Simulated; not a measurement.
Results of a calculation; reference values are marked as such.
Q: These are the eigenvalues of the occupied orbitals of an atom or ion with whole-number occupations (hartree). Level of theory: Dirac Kohn-Sham, OLYP, spin-unpolarised, spherical densities, finite nucleus; Fermi nuclear charge, rms radius of each element as measured or else 0.836 A^(1/3) + 0.57 fm (a radial shooting solver on a logarithmic mesh with Libxc functionals).

1s1/2: -7382.789
2s1/2: -1513.766
2p1/2: -1478.785
2p3/2: -1037.463
3s1/2: -407.3331
3p1/2: -389.4060
3p3/2: -282.3590
3d3/2: -253.5024
3d5/2: -235.6305
4s1/2: -117.3508
4p1/2: -108.3894
4p3/2: -77.69704
4d3/2: -63.60153
4d5/2: -58.74135
4f5/2: -40.25402
4f7/2: -38.81428
5s1/2: -30.94393
5p1/2: -26.86875
5p3/2: -17.95478
5d3/2: -11.98012
5d5/2: -10.73339
6s1/2: -5.82255
6p1/2: -4.30960
5f5/2: -3.64021
5f7/2: -3.36794
6p3/2: -2.36975
6d3/2: -0.62991
7s1/2: -0.48050
6d5/2: -0.47146
7p1/2: -0.17272

Which element is it, and in what charge state? The configuration may be excited. Open shells, if any, fill j = l - 1/2 first.

A: Z = 114, flerovium, charge 0: Fl in [Rn] 5f14 6d10 7s2 7p2. The list shows which subshells hold electrons but not how many an open one holds; the 1s level, -7382.8 hartree, gives Z - s = 121.5 by -(Z - s)^2/2, which with screening and relativity narrows Z to a few neighbours, and the depths of the outer levels then fix element, charge and occupations together.

The calculation behind this needed 0.26 s of wall time on one thread (processor not recorded).
